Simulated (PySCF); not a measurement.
## Removing the step error of a finite difference

System: C2H8BN (SMILES CBNC), singlet, at a GFN2-xTB geometry. Level: PBE/6-31G, polarisability (PySCF). Sums are taken with unrounded values, so a last digit can differ.

Second differences of the energy in a field along z gave a polarisability along z of 51.258 bohr³ at step 0.02 and 52.335 bohr³ at step 0.05 (atomic units).

Question: Extrapolate to zero step.

Answer: The leading error of a symmetric difference goes as h², so A(h) = A0 + c h². Then c = (52.335 - (51.258))/(0.05² - 0.02²) = 513 (atomic units) and A0 = 51.258 - c × 0.02² = 51.052 bohr³. The analytic value from the same program and level is 51.078 bohr³: the smaller step missed it by 0.180, the extrapolation by -0.025.
